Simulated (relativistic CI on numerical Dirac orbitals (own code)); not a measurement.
Th⁵⁶⁺: computed level list

These numbers are calculated, not measured: Dirac-Coulomb-Breit CI, KLI orbitals optimised for each configuration, QED by a radiative potential, unscaled Slater integrals (own radial code, finite nucleus).

CI space (outside the closed core [Ar] 3d10): 4s²4p⁴, 4s4p⁵, 4s²4p³4d, 4p⁶, 4s²4p³4f, 4s4p⁴4d, 4s4p⁴4f, 4s²4p²4d4f, 4p⁵4d, 4s4p³4d², 4p⁵4f, 4s4p³4f², 4p⁴4d4f, 4s²4p³5s, 4s²4p²4f5s, 4s²4p³5p, 4p⁵5s, 4s4p³4d5s, 4s²4p³5d, 4s4p⁴5s, 4s²4p³5f, 4s4p⁴5p, 4s²4p³5g, 4p⁴4f5s, 4s4p⁴5d, 4s4p⁴5f, 4s²4p³6s, 4s²4p²4d², 4s²4p4d³, 4s²4p4d²4f, 4s4p²4d³, 4s4p²4d²4f, 4s²4p4d²5s, 4s²4p²4f², 4s²4p4d4f², 4s²4p4f³, 4s4p²4d4f², 4s4p²4f³, 4s²4p4f²5s, 4s²4p²5s², 4s²4p4d5s², 4s²4p4f5s², 4s4p²4d5s², 4s4p²4f5s². Double excitations out of closed p, d and f shells are left out; levels of such configurations are missing from the list, as are those of other unlisted configurations, and high levels can miss mixing partners. These lack a partner that the ground configuration has and come out too high: 4s²4p³5p, 4s²4p³5d, 4s4p⁴5s, 4s²4p³5f, 4s4p⁴5p.

The lowest level is 4s²4p⁴ ³P2, with 68 % of that term; Hund's rules for 4s²4p⁴ give ³P with J = 2, in agreement.

```tsv
No.	Configuration	Term	J	E (Ry)	%	Next component (%)	Lifetime (s)
1	4s²4p⁴	³P	2	0.0000	68	32 ¹D	
2	4s²4p⁴	¹S	0	0.8845	64	35 ³P	1.06e-01
3	4p³(2P°)4d	³D°	2	15.5376	32	30 ³F°	3.92e-11
4	4p³(2P°)4d	³P°	0	15.8363	63	25 ⁵D°	4.13e-01
5	4p³(2P°)4d	³D°	1	15.9112	33	28 ³P°	1.67e-11
6	4p³(2P°)4d	³F°	3	15.9443	28	21 ³G°	2.09e-10
7	4s²4p⁴	³P	1	19.7559	99		4.69e-09
8	4p³(2P°)4d	³F°	4	19.8045	50	25 ⁵D°	1.10e-06
9	4s²4p⁴	¹D	2	20.1832	67	32 ³P	8.10e-09
10	4p³(2D°)4d	³D°	2	20.2094	34	29 ³P°	2.73e-12
11	4p³(2P°)4d	³D°	3	21.2569	43	20 ¹F°	8.21e-13
12	4p³(4S°)4d	³D°	1	21.6437	34	29 ³P°	1.32e-12
13	4s4p⁵	³P°	2	30.6052	92	3 4s²4p³4d ³P°	6.38e-13
14	4p²(1S)4d²(3F)	³F	2	31.5743	40	23 ⁵G	1.31e-11
15	4s4p⁵	¹P°	1	31.8607	52	33 ³P°	3.50e-13
16	4p²(3P)4d²(1S)	³P	0	32.5339	58	27 ⁵D	1.01e-11
17	4p³(2D°)4d	³F°	2	34.8342	44	29 ⁵D°	5.87e-11
18	4p³(2D°)4d	³D°	1	34.8498	44	42 ⁵D°	3.64e-12
19	4p³(4S°)4d	⁵D°	0	34.9098	54	24 ¹S°	2.11e-11
20	4p³(2D°)4d	³G°	3	35.2234	34	29 ³F°	1.31e-11
21	4p³(2D°)4d	³G°	4	35.5967	50	37 ¹G°	2.33e-08
22	4p²(1S)4d²(3F)	³F	3	36.1499	30	20 ⁵G	2.22e-12
23	4p³(2P°)4d	³F°	2	36.1663	67	22 ¹D°	3.44e-12
24	4p²(1S)4d²(1G)	¹G	4	36.4118	21	19 ³F	4.08e-12
25	4p²(1S)4d²(3P)	³P	2	36.5629	21	18 ³F	1.73e-12
26	4p²(1S)4d²(3P)	³P	1	36.8182	37	33 ⁵D	1.42e-12
27	4p³(2D°)4d	³D°	3	37.0482	40	24 ¹F°	1.68e-13
28	4p³(2D°)4d	³P°	2	37.2020	32	30 ³D°	1.43e-13
29	4p³(2D°)4d	³S°	1	37.3625	37	35 ³P°	1.23e-13
30	4p³(2D°)4f	³G	3	38.0232	30	30 ³F	1.45e-12
31	4p³(2P°)4d	³D°	1	38.0482	45	35 ¹P°	1.41e-13
32	4p³(2P°)4f	³F	2	38.3615	37	22 ³D	1.64e-12
33	4p³(2P°)4f	³D	1	38.5451	57	25 ⁵F	1.86e-12
34	4p³(2P°)4f	³G	4	38.7588	26	23 ³F	1.12e-12
35	4p³(2D°)4d	³D°	3	38.9523	53	25 ⁵D°	3.58e-11
36	4p³(4S°)4d	⁵D°	4	38.9682	53	21 ³G°	6.02e-09
37	4p³(2D°)4d	³F°	4	39.5444	70	27 ¹G°	1.96e-08
38	4p³(2P°)4f	³D	3	39.5709	33	32 ³F	2.71e-12
39	4p³(2P°)4f	³G	5	39.5789	51	25 ⁵F	2.34e-12
40	4p³(2P°)4f	³F	4	39.5936	29	20 ¹G	1.77e-12
41	4p³(2D°)4d	³G°	5	39.7000	99		2.07e-08
42	4p³(4S°)4d	³D°	1	39.7549	44	27 ¹P°	3.43e-12
43	4p³(2D°)4d	¹S°	0	39.8207	53	45 ³P°	4.28e-12
44	4p³(2P°)4f	³D	2	40.2315	24	23 ¹D	2.32e-12
45	4s²4p⁴	³P	0	40.2800	64	35 ¹S	1.04e-09
```

Energies count from the lowest computed level; ° marks odd parity; lifetimes are radiative, by E1, M1, E2, M2, E3 decay to levels of this space only. Percentages are summed over parent terms; the parents shown are those of the largest component, closed shells are left out there.

The mean weight of the leading LS term, summed over parents, in these 45 levels is 47 %, and that of the leading jj configuration (from the same eigenvectors) 94 %, so jj coupling describes them better and the LS labels are nominal.

At this charge energies of transitions that change n are usually good to better than 1 %, and those within a shell (Δn = 0) to a few per cent.

LS names give the leading component of a level, which can be under half, so a name can repeat, a term be missing and a line seem to break the LS rules.

The calculation behind this took 37 s on one thread of Intel Xeon Platinum 8259CL (Skylake/Cascade Lake). The host was shared with other jobs.
